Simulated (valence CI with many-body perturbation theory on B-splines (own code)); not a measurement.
## Missing levels of Cn31+

Method: configuration interaction combined with many-body perturbation theory (CI+MBPT): three valence electrons over a frozen Dirac-Fock core [Xe] 4f14 5d10, radial functions for each j: 7 s, 7 p, 7 d, 7 f, 4 g, 2 h, with the one-electron correlation potential Σ1, the two-electron term Σ2, the three-electron term Σ3, Breit, model QED; selected CI, second order for the rest, scaled by the run's own slope (own B-spline code, finite nucleus).

The last digits are not significant, and no measured levels were compared; by estimate large intervals hold to a few tenths of a per cent, small ones and those within an open d or f shell to about a per cent. Excitations out of the core, of the other parity, are not computed and may begin above about 161 eV (a cautious bound); beyond it only levels of the ground parity were kept, without lifetimes. The start configuration was taken from a lighter ion of the sequence.

| Level | E (cm⁻¹) |
| --- | --- |
| (5f5/2^3) J=9/2 | 0.0 |
| (5f5/2^3) J=3/2 | 26712 |
| (5f5/2^3) J=5/2 | 44341 |
| (5f5/2^2 5f7/2) J=11/2 [a] | ? |
| (5f5/2^2 5f7/2) J=9/2 [a] | 77861 |
| (5f5/2^2 5f7/2) J=5/2 [a] | 86960 |
| (5f5/2^2 5f7/2) J=13/2 | 87509 |
| (5f5/2^2 5f7/2) J=3/2 [a] | ? |
| (5f5/2^2 5f7/2) J=7/2 [a] | 89428 |
| (5f5/2^2 5f7/2) J=7/2 [b] | ? |
| (5f5/2^2 5f7/2) J=15/2 | 101300 |
| (5f5/2^2 5f7/2) J=5/2 [b] | 108930 |
| (5f5/2^2 5f7/2) J=1/2 | ? |
| (5f5/2^2 5f7/2) J=3/2 [b] | ? |
| (5f5/2^2 5f7/2) J=11/2 [b] | 111420 |
| (5f5/2^2 5f7/2) J=9/2 [b] | ? |
| (5f5/2^2 6s) J=7/2 | 123490 |
| (5f5/2^2 6s) J=9/2 | 133240 |
| (5f5/2 5f7/2^2) J=13/2 [a] | 138420 |
| (5f5/2^2 6s) J=3/2 | 140590 |

Levels are named by their leading jj configuration (3d3/2^4 stands for four electrons in 3d with j = 3/2), which in mixed levels can hold well under half, so a name can repeat and another be missing. Letters in brackets count levels of one name in rising energy.

**Question.** The levels stand in rising order. What does the calculation give for the missing energies?

**Answer.** (5f5/2^2 5f7/2) J=11/2 [a] 62851; (5f5/2^2 5f7/2) J=3/2 [a] 87541; (5f5/2^2 5f7/2) J=7/2 [b] 100530; (5f5/2^2 5f7/2) J=1/2 109280; (5f5/2^2 5f7/2) J=3/2 [b] 109470; (5f5/2^2 5f7/2) J=9/2 [b] 120050.

Time and hardware: the run behind this needed 95 s (wall time) on one thread of Intel Xeon at 2.3 GHz. The host was shared with other jobs, which can slow a run.
